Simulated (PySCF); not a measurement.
Unknown compound

The spectra below were simulated for a compound C4H11NOSi.

¹H NMR (400 MHz, computed): δ 5.22 (s, 2H), 4.25 (br s, 1H), 3.95 (br s, 1H), 2.72 (s, 3H), 1.86 (s, 3H), -0.13 (br s, 1H).

¹³C{¹H} NMR (computed): δ 164.3 (C), 90.7 (CH2), 28.0 (CH3), 25.5 (CH3).

Theoretical values (PySCF): coordinates at the GFN2-xTB level, GIAO PBE0/pcSseg-1 shieldings. No solvent model, single conformer, averaged over atoms made equivalent by symmetry, fast rotation or ring inversion, relativity neglected.

Scale: ¹H (σ = 31.72 ppm) and ¹³C (σ = 186.93 ppm) against TMS (reference shieldings calculated alike).

Q: Choose the structure that fits.
A. C=N[SiH2]OC(C)C
B. CCC/C=N/[SiH2]O
C. C=C(C)O[SiH2]NC
D. CCC/C=N\[SiH2]O

A: C. 

1. Rings plus π bonds: 1 (no ring in the answer).
2. 4 carbon signals for 4 carbons: no two carbons are equivalent.
3. Carbon types of the structure: 1 × C, 1 × CH2, 2 × CH3, leaving 3 H on heteroatoms.
4. δC 164.3: alkene carbon bearing oxygen; an sp2 carbon further deshielded by the attached heteroatom.
5. δC 90.7: β carbon of an enol-ether or enamine type C=C; the O or N lone pair pushes π density onto this β carbon and shields it.
6. δC 28.0: methyl carbon bonded to N; pulled downfield by the heteroatom.
7. δC 25.5: allylic methyl carbon; saturated and bonded to C and H only.
8. δH 2.72: hydrogen on a methyl carbon bonded to N; its carbon carries N, an electronegative neighbour.

The others: CCC/C=N\[SiH2]O has carbons computed at 181.8, 48.4, 21.8, 15.1, with a different DEPT pattern; C=N[SiH2]OC(C)C would give 3 carbon signals, not 4; CCC/C=N/[SiH2]O has carbons computed at 182.5, 49.0, 22.4, 15.9, with a different DEPT pattern.

OH and NH positions are those of a molecule without intermolecular hydrogen bonds; in solution they move with solvent, concentration and temperature, and exchange usually removes their couplings. Shifts are as computed. Against solution values, carbons near 30 ppm lie about +3 ppm off and those near 130 ppm about +5 ppm. Of 1211 compounds with measured shifts, 218 miss one by over three times the rms of a fit or turn the order of signals round; such compounds aren't used in these exercises. Multiplicities follow the n + 1 count of equivalent neighbours, as no J values were calculated; m marks all less simple cases, F and P coupling included.

Time and hardware: 4 timed runs behind this (PBE0/pcSseg-1 NMR shielding; inputs of 18 atoms) took 48 to 64 s of wall time each, on one thread of Arm Neoverse N1. The hosts were shared with other jobs.
